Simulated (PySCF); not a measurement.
Species: C5H8NO (charge -1).
Structure used (GFN2-xTB), in Å, numbered top down from 1:
```
atom  x, y, z in Å
C1    -0.5739    1.0280    0.8754
C2     0.1270    0.0217   -0.0118
C3     0.9139    0.5076   -1.0877
N4     1.0392    1.7046   -1.5537
C5     0.4378   -1.3345    0.5999
C6    -0.7586   -1.4303   -0.2920
O7    -0.8276   -2.0162   -1.4023
H8     0.1485    1.6693    1.3959
H9    -1.1770    0.5235    1.6299
H10   -1.2370    1.6726    0.2935
H11    1.4728   -0.2487   -1.6372
H12    0.4892    2.3826   -1.0196
H13    0.3061   -1.4127    1.6754
H14    1.3465   -1.8069    0.2447
H15   -1.7112   -1.2525    0.2676
```

Computed at B3LYP/pcJ-1 (PySCF, non-relativistic), with Q(14N) = 0.02044 b, Q(17O) = −0.0256 b: N4, 14N (I = 1): χzz = -3.583 MHz, η = 0.350; O7, 17O (I = 5/2): χzz = -7.968 MHz, η = 0.695.

**Question.** Where would the pure quadrupole (NQR) lines of 14N at N4 fall for the rigid, isolated species?

**Answer.** From ν± = (3/4)|χ|(1 ± η/3) and ν0 = |χ|η/2: ν+ 3.001 MHz, ν− 2.374 MHz, ν0 0.627 MHz (imine nitrogen).

**Question.** Where would the pure quadrupole (NQR) lines of 17O at O7 fall for the rigid, isolated species?

**Answer.** From the eigenvalues of H = χ/[4I(2I − 1)] × [3Iz² − I(I + 1) + η(Ix² − Iy²)], steps between neighbouring levels, labelled as for η = 0: ±1/2↔±3/2 1.707 MHz, ±3/2↔±5/2 2.217 MHz (alkoxide oxygen).

In a crystal, neighbours and librations shift these lines. The pcJ-1 basis has no diffuse functions, a weakness for an anion. The HOMO energy is positive at this level (+0.23 eV), so the outermost electrons may be held by the finite basis alone. GFN2-xTB bond lengths can be off by several hundredths of an ångström, more for odd bonds, and the gradients follow them. The small basis limits the accuracy of the gradients.

One conformer stands for the species.

Cost: the B3LYP/pcJ-1 indirect spin-spin coupling run behind this (15 atoms in its input) needed 49 s (wall time) on one thread (processor not recorded).
